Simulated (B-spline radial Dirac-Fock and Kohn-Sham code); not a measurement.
Kohn-Sham estimates against Dirac-Fock for the levels of Md⁴⁶⁺

System: mendelevium as Md⁴⁶⁺ in the configuration [Kr] 4d10 4f9.

The density-functional columns are spherical, spin-unpolarised Dirac-Kohn-Sham results without Breit or QED terms: −ε is minus the orbital energy of the initial state and ΔSCF the difference of two total energies. The reference in the last column comes from ΔSCF Dirac-Fock with Breit, self-energy and vacuum polarisation, finite nucleus, configuration average. All numbers are from a radial B-spline solver, in eV; a selection of levels is shown. The Kohn-Sham columns are given as differences from the reference. For the 1s level of heavy atoms much of the gap between ΔSCF and the reference is the Breit and QED part, -1027.6 eV here; for other levels the error of the functional can be larger.

```csv
level,LDA −ε − DF,LDA ΔSCF − DF,Dirac-Fock
1s,+104.8,+1038.0,147517.5
2s,-206.8,-3.4,30370.6
2p1/2,-112.0,+150.9,29415.7
2p3/2,-181.8,+14.8,23328.2
3s,-145.4,-68.3,9374.9
3p1/2,-115.3,-32.6,8942.1
3p3/2,-119.3,-48.1,7481.1
3d3/2,-93.7,-11.0,6823.0
3d5/2,-98.0,-18.9,6546.9
4s,-81.7,-40.6,3821.6
4p1/2,-68.3,-26.6,3620.3
4p3/2,-68.3,-30.7,3187.9
4d3/2,-49.8,-11.0,2874.7
4d5/2,-50.4,-12.6,2795.3
4f,-39.3,+1.4,2395.5
```

Values without a named source are computed, but for edge energies of neutral atoms, which are taken from tables.
